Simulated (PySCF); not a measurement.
This PySCF input asks for the NMR shieldings of `N#C[C@@H]1[GeH2][CH2][C@@]12C[C@H]2O`, C₆H₉GeNO; the geometry comes from GFN2-xTB.

```python
import basis_set_exchange as bse
import numpy as np
from pyscf import gto, dft
from pyscf.prop import nmr

atoms = """
N     0.205560    1.324812    2.739306
C    -0.114919    1.240376    1.641551
C    -0.521015    1.047461    0.289848
Ge   -2.274812    0.050384    0.198384
C    -0.864628   -1.304207   -0.172748
C     0.162469   -0.185821   -0.316266
C     1.035512   -0.064455   -1.528589
C     1.646342   -0.412896   -0.202011
O     2.462938    0.539527    0.392576
H    -0.383403    1.967734   -0.278594
H    -3.148980    0.466106   -0.958527
H    -3.099937   -0.019155    1.458011
H    -0.950265   -1.935000   -1.055536
H    -0.648513   -1.943182    0.685072
H     1.241222    0.924738   -1.909232
H     0.980109   -0.831466   -2.286453
H     1.977061   -1.440814   -0.049883
H     2.286500    0.582175    1.341433
"""
names = dict.fromkeys(["N", "C", "Ge", "O", "H"], "pcSseg-1")
basis = {el: gto.basis.parse(bse.get_basis(n, elements=[el], fmt="nwchem")) for el, n in names.items()}
mol = gto.M(atom=atoms, basis=basis, charge=0, verbose=0)
mf = dft.RKS(mol, xc="PBE0")
mf.grids.level = 2
mf.grids.alignment = dft.numint.BLKSIZE   # the property module wants whole blocks of grid points
mf.conv_tol = 1e-9
mf.kernel()

calc = nmr.RKS(mf)   # GIAO
C = mf.mo_coeff
Co = C[:, mf.mo_occ > 0]
resp = mf.gen_response(singlet=True, hermi=2)
def vind(x):   # induced exchange potential for any number of trial vectors
    d = np.einsum("pi,xij,qj->xpq", C, 2 * x.reshape(-1, C.shape[1], Co.shape[1]), Co, optimize=True)
    return np.einsum("xpq,pi,qj->xij", resp(d - d.transpose(0, 2, 1)), C, Co, optimize=True).ravel()
mo1, _ = nmr.rhf.solve_mo1(calc, with_cphf=vind)
sigma = calc.kernel(mo1)
for i, s in enumerate(sigma):   # ppm
    print("%2d %-2s %9.2f" % (i, mol.atom_pure_symbol(i), np.trace(s) / 3))
```

Question: What are the results?

Answer: 
```
 0 N     -30.01
 1 C      58.22
 2 C     165.33
 3 Ge   1463.44
 4 C     160.73
 5 C     160.45
 6 C     157.60
 7 C     125.25
 8 O     294.49
 9 H      29.41
10 H      26.60
11 H      26.70
12 H      30.37
13 H      29.09
14 H      30.89
15 H      30.90
16 H      28.21
17 H      29.05
```

These numbers come from an equivalent density-fitted implementation of the same equations, which agrees with the script to about 0.01 ppm for H and up to a few tenths of a ppm for heavy atoms, so last digits may differ.

Relativistic effects, spin–orbit coupling among them, are left out; they matter for Ge and for the light atoms bonded to it.

Size and cost of the density-fitted run: 222 basis functions, 110 s wall time on 1 thread of an Arm Neoverse N1, shared host; peak memory 1.1 GiB.
